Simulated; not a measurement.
F, 9 electrons, occupied as [He] 2s2 2p4 3p1 (not the ground configuration). Calculated with a radial shooting solver on a logarithmic mesh with Libxc functionals: scalar-relativistic Kohn-Sham, PBE, spin-polarised, spherical densities, point nucleus; open shells are filled with parallel spins first.

X-ray form factor f0, the Fourier transform of the density (f0(0) = 9):

sin(theta)/lambda (1/angstrom),f0 (electrons)
0.05,8.338
0.1,7.511
0.15,6.906
0.2,6.266
0.25,5.577
0.3,4.901
0.4,3.739
0.5,2.896
0.6,2.335
0.8,1.746
1,1.485
1.25,1.288
1.5,1.120
2,0.810

The calculation behind this needed 0.17 s on one thread (processor not recorded).
